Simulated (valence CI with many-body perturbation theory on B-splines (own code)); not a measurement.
**Level structure of Cm³³⁺**

Calculated by valence CI with perturbative core correlation (CI+MBPT): three valence electrons over a frozen Dirac-Fock core [Kr] 4d10 4f14, a basis of 11 s, 11 p, 9 d, 7 f, 5 g, 2 h, 1 i functions for each j, with the one-electron correlation potential Σ1 (screened to all orders), the two-electron term Σ2, the three-electron term Σ3, Breit, model QED; selected single and double excitations, second order for the rest (own B-spline code, finite nucleus).

No measured spectrum was set against this ion. As an estimate, large intervals hold to a few tenths of a per cent, small ones and those within an open d or f shell to about a per cent. The list stops below the first excitations out of the core.

Levels 1 to 7 of 7, with energies above the lowest level, (5s^2 5p1/2) J=1/2. "Leading %" is the weight of the configuration and term that name the level; weights of strongly mixed levels are sums over their largest components and can fall short. In the jj column 3d3/2^4 stands for four electrons in 3d with j = 3/2. Lifetimes count E1, E2, E3, M1 and M2 decay at the calculated energies, and are blank where another channel may lead or the interval is too uncertain; long ones can be off by a factor of two.

```tsv
No.	Configuration	Term	J	E (cm⁻¹)	Leading %	g	Leading jj	Lifetime
1	5s²5p	²P°	1/2	0	100	0.661	5s^2 5p1/2 (100 %)	
2	5s5p²	⁴P	1/2	610130	53	2.130	5s 5p1/2^2 (99 %)	31.7 ps
3	5s²5p	²P°	3/2	769710	99	1.331	5s^2 5p3/2 (99 %)	154 ns
4	5s5p²	⁴P	3/2	1307300	90	1.646	5s 5p1/2 5p3/2 (100 %)	123 ps
5	5s5p²	²D	5/2	1353500	61	1.350	5s 5p1/2 5p3/2 (99 %)	70.6 ps
6	5s5p²	²D	3/2	1413000	61	1.002	5s 5p1/2 5p3/2 (97 %)	1.93 ps
7	5s5p²	²P	1/2	1419500	69	1.265	5s 5p1/2 5p3/2 (98 %)	1.20 ps
```

The ionisation energy to 5s² ¹S0 of the next ion comes out as 1180.7 eV (NIST: 1180 ± 60 eV (theoretical)). All 7 levels together are meant to be complete up to 1682500 cm⁻¹.

The run behind this took 99 s of wall time on one thread of Intel Xeon Platinum 8375C (Ice Lake). The host was shared with other jobs.
